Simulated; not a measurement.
`C[O][Y]([NH2])[NH2]` + CH₃OH → `C[O][Y]([NH2])[O]C` + NH₃  (ligand exchange at a Y–N bond)

Gas-phase electronic energies from the program, PBE0-D4/def2-TZVP geometries. CBS: MP2 limit from def2 TZ/QZ plus the TZ coupled-cluster correction, frozen cores. This one scheme is used for every species. Functionals use def2-TZVPP. B3LYP here is the variant with VWN-RPA as its local correlation; programs differ in this. Elements past krypton have def2 core potentials. For Y outer-core shells are correlated without core-valence functions, which leaves a few kJ/mol of doubt a bond. One conformer a species, not always the lowest.

| level | ΔE (kJ/mol) | difference from CCSD(T)/CBS |
| --- | --- | --- |
| PBE-D4 | -82.7 | 0.9 |
| r2SCAN-D4 | -85.2 | -1.6 |
| PBE0-D4 | -82.0 | 1.6 |
| B3LYP-D4 | -85.8 | -2.2 |
| ωB97X-V | -84.7 | -1.1 |
| ωB97M-V | -83.2 | 0.4 |
| B2PLYP | -86.2 | -2.6 |
| PBE | -81.9 | 1.7 |
| r2SCAN | -84.9 | -1.3 |
| PBE0 | -81.2 | 2.4 |
| MP2/def2-TZVPP | -86.0 | -2.4 |
| HF/def2-QZVPP | -84.2 | -0.6 |
| MP2/def2-QZVPP | -86.2 | -2.6 |
| SCS-MP2/def2-QZVPP | -85.4 | -1.8 |
| HF/CBS(def2) | -84.4 | -0.8 |
| CCSD/CBS(def2) | -82.9 | 0.7 |
| CCSD(T)/CBS | -83.6 | 0 |

Largest T1 diagnostic among the species: 0.014.

CCSD(T)/CBS has its own doubt, a few kJ/mol and more with outer-core shells, so smaller differences from it don't rank the levels.

Wall-clock times of runs on species here (4 to 14 atoms): PBE0-D4/def2-TZVPP single point (4 runs), 0.46 to 8.5 s each on 2 to 4 threads, plus one NVIDIA H100 GPU for one of the runs; CCSD(T)/def2-QZVPP single point (2 runs), 10 to 87 s each on 2 threads. They ran on AMD EPYC or AMD EPYC 7R13 (where recorded). Some hosts and some GPUs were shared, so the times are rough. The program was a development build.
